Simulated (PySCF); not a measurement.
A GIAO shielding run with PySCF 2.14 (density fitting, non-relativistic, gas phase) on `CN[Si@@H](F)[C@H](C)[SiH3]`, C3H12FNSi2:

```
$ OMP_NUM_THREADS=1 python probes_run.py task.json out

{"job": {"kind": "nmr", "xc": "PBE0", "basis": "pcSseg-1"}, "charge": 0, "multiplicity": 1}
C     -2.879998     0.515589    -0.551818
N     -1.480105     0.585924    -0.198276
Si    -0.609987    -0.715287     0.490777
F     -0.942806    -1.974924    -0.467144
C      1.242390    -0.332328     0.428115
C      1.621623     0.792670     1.392539
Si     1.888193     0.017715    -1.333161
H     -3.087565     1.187128    -1.386670
H     -3.108159    -0.502137    -0.856706
H     -3.536640     0.782609     0.283021
H     -1.196471     1.525722     0.028528
H     -1.056120    -1.203793     1.797631
H      1.744027    -1.240690     0.776280
H      1.295206     0.568551     2.407594
H      1.161899     1.732311     1.092493
H      2.700387     0.941913     1.411594
H      1.591066    -1.101286    -2.223801
H      1.298910     1.259791    -1.843553
H      3.344344     0.200100    -1.254905
```

Hardware: 1 thread of an Arm Neoverse V1, shared host. The job also computes population analyses, field gradients.

Problem. How large is the calculation?

Solution. 74 electrons, 193 basis functions and 1044 auxiliary functions.

Problem. How long does it take, and how much memory does it need?

Solution. 32 s of wall time, with 12 SCF cycles and 4 response iterations; peak memory 0.86 GiB. Times on a shared host scatter by some tens of per cent.
